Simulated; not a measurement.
Trial structure: Cl3HHfO (intended: SMILES [OH][Hf]([Cl])([Cl])[Cl]), H6 moved onto Hf2.

```xyz
6

O      2.0372     0.1545     1.2091
Hf    -0.2535    -0.1700     0.1796
Cl    -0.4127    -2.2225    -1.3218
Cl    -1.9445    -0.1228     2.3863
Cl    -0.7172     2.3130    -1.2114
H      1.2906     0.0478    -1.2418
```
Charge 0, spin multiplicity 1.

Task: What does the optimisation end at, by B3LYP (VWN5)/def2-TZVP with def2 ECPs, restricted?

Result: After 18 energy evaluations the energy has fallen by 240.3 kcal/mol and the intended bonds are there. Against the start: No longer counted as bonds: Hf2–H6 (2.11 → 2.85 Å). Newly counted as bonds: O1–H6 (2.56 → 0.96 Å). The end point (C3v): minimum.

Final geometry:
Bonds (Å): O1–Hf2 1.895, O1–H6 0.956, Hf2–Cl3 2.356, Hf2–Cl4 2.356, Hf2–Cl5 2.356; angles (°): Hf2–O1–H6 179.9, O1–Hf2–Cl3 109.2, O1–Hf2–Cl4 109.2, O1–Hf2–Cl5 109.2, Cl3–Hf2–Cl4 109.7, Cl3–Hf2–Cl5 109.7, Cl4–Hf2–Cl5 109.7.

Spin–orbit coupling is left out, which matters for heavy atoms. Bonds are judged by distance (1.2 times the sum of covalent radii, 1.32 for bridging hydrogen, 1.5 where pieces are held stiffly; atoms across a flat four-ring of two O, N, S or halogen bridges, and doubly bridged s-block atoms, are not joined).

The first relaxation and Hessian took very roughly 7 core-minutes.
